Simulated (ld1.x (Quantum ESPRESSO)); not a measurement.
**V TM: all-electron and pseudo phase curves**

ld1.x (Quantum ESPRESSO) 7.5 input, shortened:

```
&input
   title='V', zed=23., rel=2, dft='PBE', iswitch=3,
   config='[Ar] 3d3 4s2 4p0', rel_dist='average'
 /
 &inputp
   pseudotype=2, tm=.true., lloc=1,
   nlcc=.false.
 /
3
3S  1  0   2.00   0.00  1.00  1.00  0.0
3D  3  2   3.00   0.00  1.50  1.50  0.0
3P  2  1   6.00   0.00  1.50  1.50  0.0
 &test
   configts(1)='3s2 3p6 3d3 4s2 4p0'
 /
```

Open shells are filled in proportion to 2j + 1 (rel_dist='average').

Occupied shells without a wave of their own: 4s. They enter only through the test configuration that unscreens the potential.

The phase is arctan(r·u′/u) with u = r·R(r), unwrapped; energies in Ry, scanned from -7 to 5 Ry. A pole is an energy at which the radial function vanishes at the test radius. The pseudo phase is shifted by a multiple of π to meet the all-electron one at the reference energy, and phase errors are pseudo minus all-electron; the curves can meet again beyond the range given. Levels narrower than the energy grid can be missing from the lists of poles.

| channel | radius (bohr) | reference energy (Ry) | poles, all-electron | poles, pseudo | unbroken range about the reference energy with phases within 0.05 rad | phase error 1 Ry above the reference energy (rad) |
| --- | --- | --- | --- | --- | --- | --- |
| s | 1.64 | -5.16 | -4.41 | -4.42 | below 1.7 | -0.001 |
| p1/2 | 1.64 | -3.28 | -2.31 | -2.26 | -3.3 to 3.5 | +0.010 |
| p3/2 | 1.64 | -3.22 | -2.22 | -2.26 | below 3.0 | -0.006 |
| d3/2 | 1.64 | -0.38 | 1.03 | 1.05 | below 4.5 | +0.002 |
| d5/2 | 1.64 | -0.38 | 1.04 | 1.06 | below 4.5 | +0.002 |

A Bessel basis up to 400 Ry misses an occupied level by 2.26 Ry, so cutoffs and ghosts were not judged. The potential misses its own reference levels by up to 0.6 eV.

Phases in the s channel:

```
E (Ry)  all-electron  pseudo
 -7.00         1.145   1.144
 -6.74         1.090   1.089
 -6.48         1.006   1.004
 -6.22         0.860   0.857
 -5.96         0.562   0.558
 -5.70        -0.086  -0.090
 -5.44        -0.844  -0.845
 -5.18        -1.229  -1.229
 -4.92        -1.409  -1.409
 -4.66        -1.510  -1.510
 -4.40        -1.573  -1.574
 -4.14        -1.618  -1.619
 -3.88        -1.652  -1.653
 -3.62        -1.680  -1.681
 -3.36        -1.703  -1.704
 -3.10        -1.723  -1.725
 -2.84        -1.741  -1.743
 -2.58        -1.758  -1.761
 -2.32        -1.775  -1.777
 -2.06        -1.791  -1.794
 -1.80        -1.806  -1.810
 -1.54        -1.823  -1.827
 -1.28        -1.839  -1.844
 -1.02        -1.856  -1.862
 -0.76        -1.875  -1.882
 -0.50        -1.894  -1.903
 -0.24        -1.916  -1.926
  0.02        -1.939  -1.951
  0.28        -1.965  -1.980
  0.54        -1.995  -2.013
  0.80        -2.028  -2.050
  1.06        -2.067  -2.094
  1.32        -2.112  -2.146
  1.58        -2.165  -2.209
  1.84        -2.229  -2.286
  2.10        -2.306  -2.381
  2.36        -2.402  -2.501
  2.62        -2.519  -2.649
  2.88        -2.664  -2.832
  3.14        -2.840  -3.045
  3.40        -3.042  -3.275
  3.66        -3.260  -3.500
  3.92        -3.474  -3.701
  4.18        -3.667  -3.869
  4.44        -3.830  -4.003
  4.70        -3.965  -4.111
  4.96        -4.073  -4.197
```

Cost: the calculation behind this took 1.4 s (wall time) on one thread (processor not recorded).
